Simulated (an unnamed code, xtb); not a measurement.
System: AsF2, net charge 0, doublet state. It need not be the lowest isomer of its formula. SMILES: F[As]F

Atoms: As1, F2, F3. Bonds: As1-F2, As1-F3.

Optimised bond lengths (Å) and angles (degrees) at several levels: GFN1-xTB with xtb; GFN2-xTB with xtb; HF/def2-TZVP with the unnamed code; PBE/def2-TZVP with the unnamed code; r2SCAN/def2-TZVP with the unnamed code; B3LYP-D3(BJ)/def2-TZVP with the unnamed code; PBE0/def2-TZVP with the unnamed code.

| coordinate | GFN1-xTB | GFN2-xTB | HF/def2-TZVP | PBE/def2-TZVP | r2SCAN/def2-TZVP | B3LYP-D3(BJ)/def2-TZVP | PBE0/def2-TZVP |
|---|---|---|---|---|---|---|---|
| As1-F2 | 1.743 | 1.754 | 1.698 | 1.759 | ___ | 1.744 | 1.730 |
| F2-As1-F3 | 93.8 | 92.4 | 95.5 | 97.3 | ___ | 96.7 | 96.5 |

Task: What belongs in the gaps?

Result: 
- As1-F2, r2SCAN/def2-TZVP: 1.734
- F2-As1-F3, r2SCAN/def2-TZVP: 96.2
